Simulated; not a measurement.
Consider the ligand exchange at the Si–C bond: `CC[SiH2]F` + `CN[SiH2]O` → `CN([SiH2]O)[SiH2]F` + `CC`.

Gas-phase electronic energies from the program, PBE0-D4/def2-TZVP geometries. CCSD(T)/CBS adds triple-zeta CCSD(T) − MP2 to the extrapolated MP2 energy (def2 sets, frozen cores). This one scheme is used for every species. Functionals use def2-TZVPP. B3LYP here is the variant with VWN-RPA as its local correlation; programs differ in this. HSE06 is defined as in plane-wave codes. Each species was taken in one conformer, which may not be the lowest.

```tsv
level	ΔE (kcal/mol)	difference from CCSD(T)/CBS
LDA (SPW92)	-18.0	1.9
PBE-D4	-17.9	2.0
revPBE-D4	-18.3	1.6
BLYP-D4	-19.5	0.4
r2SCAN-D4	-19.3	0.6
B97M-V	-19.4	0.5
PBE0-D4	-18.5	1.4
B3LYP-D4	-19.8	0.1
r2SCANh-D4	-19.4	0.5
r2SCAN0-D4	-19.5	0.4
HSE06-D4	-18.5	1.4
BHLYP-D4	-20.6	-0.7
CAM-B3LYP-D4	-19.7	0.2
ωB97X-V	-19.1	0.8
B2PLYP	-19.4	0.5
PBE-QIDH	-19.3	0.6
PBE	-17.0	2.9
revPBE	-16.4	3.5
BLYP	-17.6	2.3
r2SCAN	-19.0	0.9
PBE0	-17.6	2.3
B3LYP	-18.2	1.7
r2SCANh	-19.0	0.9
r2SCAN0	-19.1	0.8
BHLYP	-19.2	0.7
CAM-B3LYP	-18.8	1.1
LC-ωPBE	-17.8	2.1
RPA@PBE/def2-TZVPP	-20.0	-0.1
HF/def2-SVP	-19.3	0.6
MP2/def2-SVP	-20.6	-0.7
CCSD/def2-SVP	-20.0	-0.1
HF/def2-TZVPP	-19.7	0.2
MP2/def2-TZVPP	-20.8	-0.9
SCS-MP2/def2-TZVPP	-20.6	-0.7
CCSD/def2-TZVPP	-19.9	0.0
CCSD(T)/def2-TZVPP	-20.2	-0.3
MP2/def2-QZVPP	-20.7	-0.8
HF/CBS(def2)	-19.9	0.0
MP2/CBS(def2)	-20.5	-0.6
CCSD/CBS(def2)	-19.7	0.2
CCSD(T)/CBS	-19.9	0
```

Largest T1 diagnostic among the species: 0.012.

The D4 term adds −1.5 kcal/mol with B3LYP and −0.9 kcal/mol with PBE0; it sums over pairs of atoms, weighted by their polarisabilities, and B3LYP, whose exchange is more repulsive, gets the larger term. Leaving LDA and LC-ωPBE aside and taking each functional with its dispersion term where it has one, the values spread over 2.7 kcal/mol, from BHLYP-D4 to PBE-D4. LDA lies −1.0 kcal/mol from PBE without D4.

CCSD(T)/CBS has its own doubt, a few kJ/mol and more with outer-core shells, so smaller differences from it don't rank the levels.

Wall times of runs on species here (8 to 14 atoms): BLYP-D4/def2-TZVPP single point (4 runs), 0.6 to 3.5 s each on 2 threads, plus one NVIDIA H100 GPU for one of the runs; CCSD(T)/def2-QZVPP single point (2 runs), 43 s to 4.8 min each on 2 threads, plus one NVIDIA H100 GPU for one of the runs. They ran on AMD EPYC 7R13 or Arm Neoverse V2 (where recorded). Some hosts and some GPUs were shared with other jobs. The program was a development build.
